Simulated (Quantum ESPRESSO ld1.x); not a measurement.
One sound ld1.x (Quantum ESPRESSO 7.5) input for neutral potassium gives E = -600.5563 hartree in 27 iterations:

```
 &input
    zed=19.0,
    iswitch=1,
    rel=1,
    dft='PZ',
    config='[Ar] 4s1',
    prefix='ld1',
    max_out_wfc=37,
    file_charge='ld1.rho',
 /
```

Changed or added lines, one case at a time, and what came of them:

- rel=-1: refused. The program stops in ld1_readin with "wrong rel": rel takes 0, 1 or 2.
- config='[Ar] 4s': refused. The program stops in el_config with "no occupancy field?": each term needs its occupation.
- config='[Ar] 4s1 5g1': refused. The program stops in el_config with "l not found:G": the config string knows s, p, d and f alone.
- tr2=1e-25: usable despite the warning. The threshold lies below the rounding noise, so the cycle runs to its limit and warns, but the energy differs from the sound run by less than 1e-5 hartree.
- noscf=.true.: ran as typed. With noscf the program prints the levels of a bare nucleus, with no screening and no total energy; they are not those of the atom.
- dft='PBE0': silently wrong. The run ends normally but computes no exact exchange: ld1.x 7.5 accepts the name and uses a semilocal functional in its place (index line 6 4 8 4 0 0 0). The numbers are not those of the hybrid.
- rel=2 lsd=1: refused. The program stops in ld1_readin with "local spin density and spin-orbit not allowed": spin polarisation goes with rel = 0 or 1 alone.
